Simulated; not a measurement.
A set of 12 reactions (substitution), with CCSD(T)/CBS values in kJ/mol:

| reaction | ΔE |
| --- | --- |
| `C[O][Zr]([Cl])([NH]C(C)C)[O]C` + `[OH][Ge][OH]` → `CC(C)[O][Ge][OH]` + `C[O][Zr]([NH2])([Cl])[O]C` | 11.1 |
| `[CH3][GeH]([SH])[Cl]` + `c1cc[nH]c1` → `Cn1cccc1` + `[SH][GeH2][Cl]` | 63.9 |
| `[CH3][GeH]([SH])[Cl]` + `CO[Si](N)(F)F` → `CN[Si](F)(F)OC` + `[SH][GeH2][Cl]` | 87.1 |
| `[SiH3]CC[SiH2]Cl` + `O[SiH3]` → `[SiH3]OC[SiH2]Cl` + `C[SiH3]` | 52.1 |
| `OC(F)CF` + `O=CCO` → `O=CCOCF` + `OCF` | 35.8 |
| `COC(F)F` + `[OH][GeH2][SiH](O)O` → `CO[SiH](O)[GeH2][OH]` + `OC(F)F` | 1.5 |
| `CSC(C)N` + `CC(C)(C)O` → `COC(C)(C)C` + `CC(N)S` | 59.0 |
| `C=C([SiH3])CC` + `COCS` → `COCSC` + `C=C(C)[SiH3]` | 0.5 |
| `C[CH2][GeH2][CH3]` + `COC(=O)O` → `CCOC(=O)OC` + `[CH3][GeH3]` | 53.7 |
| `C[SiH2][CH2][GeH3]` + HBr → `C[SiH2]CBr` + GeH₄ | 51.6 |
| `CO[SiH](N)N` + `[GaH2][SeH]` → `C[Se][GaH2]` + `N[SiH](N)O` | -49.6 |
| `CC(F)I` + `CO[SiH](N)F` → `CN[SiH](F)OC` + `FCI` | 64.3 |

Program: an electronic-structure code. Geometries: PBE0-D4/def2-TZVP. ΔE: electronic, gas phase. CCSD(T)/CBS adds triple-zeta CCSD(T) − MP2 to the extrapolated MP2 energy (def2 sets, frozen cores). This one scheme is used for every species. DFT in def2-TZVPP. B3LYP here is the variant with VWN-RPA as its local correlation; programs differ in this. def2 core potentials past Kr. For Br, Ga, Ge, I, Se, Zr outer-core shells are correlated without core-valence functions, which leaves a few kJ/mol of doubt a bond. Scalar relativity is left out up to krypton. One conformer a species, not always the lowest.

(1) Give the mean, mean absolute and largest difference (level minus CCSD(T)/CBS, kJ/mol) for: PBE-D4, r2SCAN-D4, PBE0-D4, B3LYP-D4, ωB97X-V, PBE, B3LYP, HF/def2-TZVPP, SCS-MP2/def2-TZVPP, CCSD/def2-TZVPP, CCSD(T)/def2-TZVPP, HF/def2-QZVPP, HF/CBS(def2), CCSD/CBS(def2). (Estimate.)

The largest T1 diagnostic in the set is 0.016, for `C[O][Zr]([NH2])([Cl])[O]C` (customary mark 0.02).

CCSD(T)/CBS is a level of theory with its own doubt, and the functionals carry their triple-zeta basis error, so these figures describe this set and don't rank the functionals.

Results:

(1) The program gave:
| level | mean | mean absolute | largest |
| --- | --- | --- | --- |
| PBE-D4 | -3.1 | 3.9 | -7.3 |
| r2SCAN-D4 | -2.0 | 3.1 | -6.9 |
| PBE0-D4 | -1.8 | 2.8 | -6.0 |
| B3LYP-D4 | -4.9 | 6.3 | -9.3 |
| ωB97X-V | -3.6 | 5.3 | 10.0 |
| PBE | -4.2 | 5.1 | -9.2 |
| B3LYP | -6.5 | 7.9 | -17.6 |
| HF/def2-TZVPP | -7.9 | 11.0 | -20.7 |
| SCS-MP2/def2-TZVPP | -1.5 | 2.1 | -5.9 |
| CCSD/def2-TZVPP | -1.4 | 2.9 | -5.8 |
| CCSD(T)/def2-TZVPP | -1.0 | 2.2 | -4.7 |
| HF/def2-QZVPP | -8.2 | 11.4 | -21.2 |
| HF/CBS(def2) | -8.2 | 11.4 | -21.3 |
| CCSD/CBS(def2) | -0.4 | 0.9 | 2.3 |

Wall-clock times of runs on species here (2 to 24 atoms): PBE-D4/def2-TZVPP single point (46 runs), 0.55 to 20 s each on 2 to 4 threads, plus one NVIDIA H100 GPU for 11 of the runs; B3LYP-D4/def2-TZVPP single point (46 runs), 0.55 s to 2.3 min each on 2 to 4 threads, plus one NVIDIA H100 GPU for 11 of the runs; PBE0-D4/def2-TZVP relaxation (46 runs), 2.5 s to 3.8 min each on 2 to 4 threads, plus one NVIDIA H100 GPU for 14 of the runs; PBE0-D4/def2-TZVP vibrational analysis (31 runs), 3.5 s to 4.4 min each on 2 to 4 threads, plus one NVIDIA H100 GPU for 4 of the runs. They ran on various AMD EPYC, Arm Neoverse and Intel Xeon processors (where recorded). Some hosts and some GPUs were shared, so the times are rough. The program was a development build.
